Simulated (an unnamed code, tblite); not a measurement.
Cost and result up the ladder for RhCl diphenylporphyrin (C₃₂H₂₀ClN₄Rh) (58 atoms). Charge 0, multiplicity 1. Geometry: PBE-D4/def2-SVP.

Cartesian coordinates in Å:
```
C 6.925 -0.063 -3.574
C 5.890 0.735 -4.087
C 4.638 0.756 -3.455
C 4.407 -0.020 -2.302
C 5.451 -0.819 -1.792
C 6.702 -0.840 -2.426
C 3.072 0.003 -1.627
C 2.862 0.956 -0.617
C 3.854 1.917 -0.180
C 3.280 2.649 0.828
C 1.940 2.140 1.007
N 1.696 1.123 0.105
C 1.031 2.618 1.951
C -0.274 2.165 2.143
C -1.191 2.699 3.124
C -2.357 1.987 3.009
C -2.152 1.013 1.956
N -0.883 1.152 1.429
C -3.113 0.074 1.547
C -4.439 0.081 2.238
C -4.650 -0.706 3.387
C -5.896 -0.698 4.034
C -6.942 0.097 3.540
C -6.739 0.884 2.395
C -5.495 0.877 1.747
C -2.905 -0.873 0.531
C -3.889 -1.849 0.109
C -3.306 -2.600 -0.880
C -1.969 -2.084 -1.066
N -1.750 -1.020 -0.213
C -1.046 -2.589 -1.981
C 0.245 -2.110 -2.201
C 1.166 -2.652 -3.173
C 2.323 -1.922 -3.077
C 2.109 -0.931 -2.041
N 0.829 -1.050 -1.535
H 7.907 -0.079 -4.071
H 6.058 1.346 -4.987
H 3.823 1.380 -3.853
H 5.271 -1.426 -0.892
H 7.510 -1.467 -2.019
H 4.860 2.007 -0.602
H 3.717 3.470 1.408
H 1.375 3.434 2.603
H -0.959 3.522 3.810
H -3.285 2.100 3.579
H -3.827 -1.327 3.770
H -6.049 -1.318 4.931
H -7.919 0.102 4.048
H -7.556 1.509 2.003
H -5.331 1.492 0.850
H -4.897 -1.936 0.527
H -3.736 -3.434 -1.446
H -1.369 -3.445 -2.591
H 0.942 -3.490 -3.844
H 3.249 -2.032 -3.650
Rh 0.007 -0.013 0.013
Cl 0.785 -1.494 1.563
```

The unnamed code on 4 threads of AMD EPYC 7R13 on a shared host and a share (37 GiB) of an NVIDIA H100 80GB HBM3; xTB runs through tblite. Times are rough, summed over both states, and most runs start from the orbitals of an earlier one. No level here is sound enough to serve as a yardstick. The other state is a doublet.

In the def2 sets Rh takes a core potential; there is no spin–orbit coupling. The xTB rows come from tblite. Single mean-field runs in def2-TZVP are fitted with def2-universal-jkfit.

Run but left out: PBE-D4/def2-TZVP (charge +1 doublet: an occupied level 0.00 eV above an empty one).

Raw xTB energies of ions are shifted by several eV.

```json
{"level": "GFN2-xTB", "functions": "182", "wall time": "–", "vertical IE (eV)": "11.64", "remarks": "–"}
{"level": "GFN1-xTB", "functions": "202", "wall time": "–", "vertical IE (eV)": "12.53", "remarks": "–"}
{"level": "PBE0-D4/def2-TZVP", "functions": "1313", "wall time": "45 s", "vertical IE (eV)": "6.89", "remarks": "restricted SCF unstable in HF (singlet)"}
{"level": "r2SCAN-D4/def2-TZVP", "functions": "1313", "wall time": "58 s", "vertical IE (eV)": "6.86", "remarks": "restricted SCF unstable in HF (singlet)"}
```
